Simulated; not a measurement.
## A series of barriers

Four-centre ligand exchange: in every member these bonds form or tighten: H–H, O–Si; these break or loosen: H–O, H–Si. Only the spectator groups change.

Gas-phase electronic energies, without zero-point energy, by CCSD(T) at an estimated basis limit (MP2 extrapolated from triple and quadruple zeta, plus CCSD(T) − MP2 in triple zeta); the program, def2-TZVPP and QZVPP, frozen cores, on PBE0-D4/def2-TZVP structures. Extrapolation: Hartree–Fock as exp(−7.88 √X), correlation as X^−2.97. All energies, in eV, count from the separated reactants, without counterpoise correction; the start and end structures are the complexes reached by relaxing down from the saddle, and deeper ones may exist. Brackets give SMILES, or, where every atom is bracketed, only which atoms are joined. Steps whose reference was doubtful or whose search ended elsewhere are left out.

| reactants | products | start structure | saddle | end structure | saddle by PBE-D4/TZ |
| --- | --- | --- | --- | --- | --- |
| SiH₂F₂ ([F][SiH2][F]) + H₂O | SiH₂OF₂ ([OH][SiH]([F])[F]) + H₂ | -0.147 | 1.424 | -1.085 | 1.056 |
| SiNH₅ ([NH2][SiH3]) + H₂O | SiNH₅O ([NH2][SiH2][OH]) + H₂ | -0.074 | 1.397 | -0.953 | 1.027 |
| Si₂H₆O ([SiH3][O][SiH3]) + H₂O | Si₂H₆O₂ ([OH][SiH2][O][SiH3]) + H₂ | -0.119 | 1.569 | -0.984 | 1.166 |
| C₂H₈Si (C[SiH2]C) + H₂O | C₂H₈OSi (C[SiH](C)O) + H₂ | -0.089 | ? | -0.832 | 1.305 |
| CH₆Si ([CH3][SiH3]) + SiH₄O ([OH][SiH3]) | CH₈OSi₂ ([CH3][SiH2][O][SiH3]) + H₂ | -0.101 | 1.585 | -1.003 | 1.269 |
| Si₂H₆O ([SiH3][O][SiH3]) + CH₄O ([CH3][OH]) | CH₈O₂Si₂ ([CH3][O][SiH2][O][SiH3]) + H₂ | -0.176 | 1.349 | -0.990 | 1.006 |

Question: Fit a straight line of the saddle against the PBE-D4 saddle to the 5 complete rows, and use it to predict the missing value.

Answer: Means: x̄ = 1.105, ȳ = 1.465. Σ(x − x̄)(y − ȳ) = 0.04482 and Σ(x − x̄)² = 0.0489, so the slope is 0.917 (correlation 0.96). For x = 1.305: y = 1.465 + 0.917 × (1.305 − (1.105)) = 1.648 eV. The calculation gives 1.690 eV, so the line misses by 0.042 eV (this x lies outside the fitted range).

Above its own start structure that saddle lies 1.779 eV.

Question: How do the PBE-D4 saddles lie against the coupled-cluster estimate?

Answer: All lower, by 0.316 to 0.403 eV.

No T1 diagnostic of these runs exceeds 0.013.

For scale, one of the runs: CCSD(T)/def2-TZVPP, 317 basis functions, launched by `dft run in.yaml --threads 8 --pin off --events-out ev --progress --plain --max-ram 19148MiB`. The run took 3.7 min on 8 CPU threads of an Arm Neoverse V2 (shared host), with 12 GiB of host memory at its peak.
